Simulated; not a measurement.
A set of 12 reactions (isomerisation), with CCSD(T)/CBS values in kJ/mol:

```
                                           reaction      ΔE
                         `BC1=NCN1C` → `BN/C=N/C=C`  -202.7
`O[Si](O)(Cl)C[SiH2]Cl` → `O[Si@H](Cl)C[Si@H](O)Cl`     9.1
                            `C=C(C)BC` → `B/C=C/CC`    40.8
                `[BH2][AlH][O]C` → `C[BH][AlH][OH]`  -109.2
 `O[SiH]([SiH3])N[SiH3]` → `N[Si](O)([SiH3])[SiH3]`    60.6
                     `NBOC[SiH2]F` → `CBO[SiH](N)F`  -186.9
                       `CCC[SiH2]O` → `C[SiH](C)CO`   111.8
     `FC(F)=[CH][GeH3]` → `F[C@H]1[CH2][Ge@@H]1[F]`   -27.0
                                `B1CCO1` → `CC1BO1`    56.5
                             `C=CCCC` → `CC1(C)CC1`    13.5
            `O[SiH]1C[SiH2]O1` → `O=C[SiH2]O[SiH3]`   244.9
                         `CC1=CCCC1` → `C1CC1C1CC1`   141.2
```

Isolated molecules relaxed with PBE0-D4/def2-TZVP; ΔE leaves out vibrations. CCSD(T)/CBS adds triple-zeta CCSD(T) − MP2 to the extrapolated MP2 energy (def2 sets, frozen cores). Double bonds are as drawn, so ΔE can hold a change between cis and trans. Functionals use def2-TZVPP. B3LYP here is the variant with VWN-RPA as its local correlation; programs differ in this. For Ge outer-core shells are correlated without core-valence functions, which leaves a few kJ/mol of doubt a bond. Scalar relativity is left out up to krypton. One conformer a species, not always the lowest.

Give the mean, mean absolute and largest difference (level minus CCSD(T)/CBS, kJ/mol) for: PBE-D4, B3LYP-D4, ωB97X-V, ωB97M-V, B2PLYP, PBE, r2SCAN, PBE0, B3LYP, HF/def2-TZVPP, MP2/def2-TZVPP, SCS-MP2/def2-TZVPP, HF/def2-QZVPP, CCSD/CBS(def2). (Estimate.)

The program gave:
```csv
level,mean,mean absolute,largest
PBE-D4,-4.0,10.0,-22.6
B3LYP-D4,-1.6,8.1,-26.4
ωB97X-V,-1.3,7.3,-18.5
ωB97M-V,-0.6,4.0,11.1
B2PLYP,-1.7,5.1,-16.0
PBE,-4.8,10.2,-23.6
r2SCAN,-3.1,6.0,-13.5
PBE0,-2.7,7.6,-17.6
B3LYP,-2.9,9.7,-28.4
HF/def2-TZVPP,2.1,16.3,-42.4
MP2/def2-TZVPP,-0.7,5.5,-14.9
SCS-MP2/def2-TZVPP,0.4,5.0,-11.0
HF/def2-QZVPP,2.0,16.5,-42.2
CCSD/CBS(def2),0.1,1.5,-2.9
```

The largest T1 diagnostic in the set is 0.015, for `CC1BO1` (customary mark 0.02).

CCSD(T)/CBS is a level of theory with its own doubt, and the functionals carry their triple-zeta basis error, so these figures describe this set and don't rank the functionals.

Wall-clock times of runs on species here (9 to 16 atoms): PBE-D4/def2-TZVPP single point (24 runs), 1.1 to 17 s each on 2 to 4 threads, plus one NVIDIA H100 GPU for 8 of the runs; wB97X-V/def2-TZVPP single point (24 runs), 2.2 to 27 s each on 2 to 4 threads, plus one NVIDIA H100 GPU for 8 of the runs; MP2/def2-QZVPP single point (24 runs), 3.8 to 46 s each on 2 to 4 threads, plus one NVIDIA H100 GPU for 9 of the runs; PBE0-D4/def2-TZVP vibrational analysis (8 runs), 78 s to 4 min each on 2 to 4 threads, plus one NVIDIA H100 GPU for 2 of the runs. They ran on various AMD EPYC, Arm Neoverse and Intel Xeon processors (where recorded). Some hosts and some GPUs were shared with other jobs. The program was a development build.
